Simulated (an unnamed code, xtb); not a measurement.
One start relaxed at several levels (xtb for GFN2-xTB, else the unnamed code in def2-TZVP; correlated levels with the program's default frozen cores; the unnamed code runs restricted): digermane (intended: SMILES [GeH3][GeH3]), every atom displaced at random, sigma 0.10 A.

```xyz
8

Ge    -0.3004    -0.7014     0.8624
Ge     0.1444     0.7766    -0.7464
H      0.4415    -2.1401     0.0923
H     -1.5100    -1.1211     1.1181
H      0.9442    -0.6641     1.9806
H      1.5024     1.3192    -1.1448
H     -0.6911     2.0816    -0.0486
H     -0.5310     0.4493    -2.1136
```
Charge 0, spin multiplicity 1.

MP2 started from a stationary point reached with B3LYP (VWN5)/def2-TZVP. Bonds are judged by distance (1.2 times the sum of covalent radii, 1.32 for bridging hydrogen, 1.5 where pieces are held stiffly; atoms across a flat four-ring of two O, N, S or halogen bridges, and doubly bridged s-block atoms, are not joined).

| level | first stationary point | lowering from it (kcal/mol) | final structure | point group | Ge–Ge bonds (Å) | Ge–H bonds (Å) | lowest mode (cm⁻¹) | rough cost (core-s, shared machine) |
|---|---|---|---|---|---|---|---|---|
| GFN2-xTB | minimum | 0.0 | same bonds | D3 | 2.363 | 1.498 | 34 | - |
| PBE | minimum | 0.0 | same bonds | D3d | 2.435 | 1.548 | 102 | 60 |
| B3LYP (VWN5) | minimum | 0.0 | same bonds | D3d | 2.442 | 1.540 | 103 | 100 |
| MP2 | minimum | 0.0 | same bonds | D3d | ? | ? | ? | 300 (from a pre-relaxed start) |

**Question.** Estimate the withheld MP2 entries.

**Answer.** 
- MP2, Ge–Ge bonds (Å): 2.403
- MP2, Ge–H bonds (Å): 1.528
- MP2, lowest mode (cm⁻¹): 116
